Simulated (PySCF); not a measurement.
Ga(Cl)2(OH)(OH2) (Cl2GaH3O2), SMILES O.[OH][Ga]([Cl])[Cl] (of its parts, which are bonded in the computed structure), neutral, multiplicity 1.

Geometry: B3LYP-D3(BJ)/def2-SVP. The structure was generated by enumeration; whether it is a known compound was not checked. One conformer was computed; it need not be the lowest.

Two levels are set side by side: TDDFT-PBE/def2-SVPD (PySCF) and TDDFT-CAM-B3LYP/def2-SVPD (PySCF). Vertical, same geometry. The lowest singlet is HOMO→LUMO 99 % with PBE and HOMO→LUMO 72 % with the other functional; states are paired by order. Differences are taken from unrounded values.

```
quantity                               TDDFT-PBE
-------------------------------------  ---------
lowest singlet excitation (eV)              5.33
lowest triplet excitation (TDA) (eV)        5.10
first bright state (f over 0.05) (eV)       5.73
its oscillator strength                     0.05
```

**Question.** These are the TDDFT-PBE values. What does TDDFT-CAM-B3LYP give? (The exact figures need the calculation; the answer reports its results.)

**Answer.** 
```json
[
 {"quantity": "lowest singlet excitation (eV)", "TDDFT-CAM-B3LYP": "6.57", "TDDFT-PBE minus TDDFT-CAM-B3LYP": "-1.24"},
 {"quantity": "lowest triplet excitation (TDA) (eV)", "TDDFT-CAM-B3LYP": "6.21", "TDDFT-PBE minus TDDFT-CAM-B3LYP": "-1.11"},
 {"quantity": "first bright state (f over 0.05) (eV)", "TDDFT-CAM-B3LYP": "6.86", "TDDFT-PBE minus TDDFT-CAM-B3LYP": "-1.13"},
 {"quantity": "its oscillator strength", "TDDFT-CAM-B3LYP": "0.08", "TDDFT-PBE minus TDDFT-CAM-B3LYP": "-0.03"}
]
```

A lower first singlet is the usual sign of a functional without exact exchange. Differences between two approximate levels are no errors against the true value.

Rough cost on one machine, each run with all the roots and properties that it gave: TDDFT-CAM-B3LYP against TDDFT-PBE about 9 times.
